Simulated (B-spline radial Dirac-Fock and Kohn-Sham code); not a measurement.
# Relativistic shifts of the levels of Fm⁴⁸⁺

System: fermium as Fm⁴⁸⁺ in the configuration [Kr] 4d10 4f6.

Both columns are ΔSCF binding energies of the configuration average from a radial B-spline solver: non-relativistic Hartree-Fock with a point nucleus, and Dirac-Fock with a finite nucleus and the Coulomb interaction alone, averaged over the two j levels with weights 2j+1.

| shell | Hartree-Fock (eV) | Dirac-Fock (eV) | shift (eV) | shift (%) |
| --- | --- | --- | --- | --- |
| 1s | 122264.8 | 145116.3 | +22851.48 | +18.69 |
| 2s | 23482.0 | 29920.1 | +6438.06 | +27.42 |
| 2p | 22821.8 | 25083.6 | +2261.80 | +9.91 |
| 3s | 7669.3 | 9392.5 | +1723.22 | +22.47 |
| 3p | 7346.3 | 8032.2 | +685.92 | +9.34 |
| 3d | 6753.4 | 6753.5 | +0.09 | 0.00 |
| 4s | 3379.8 | 3935.0 | +555.20 | +16.43 |
| 4p | 3224.3 | 3454.7 | +230.44 | +7.15 |
| 4d | 2938.8 | 2957.9 | +19.15 | +0.65 |
| 4f | 2579.2 | 2547.6 | -31.54 | -1.22 |

Relativity binds 1s, 2s, 2p, 3s, 3p, 3d, 4s, 4p, 4d more strongly, among those listed most of all 2s in relative terms, and 4f more weakly, because the contracted s and p shells screen the nucleus better.

Values without a named source are computed, but for edge energies of neutral atoms, which are taken from tables.
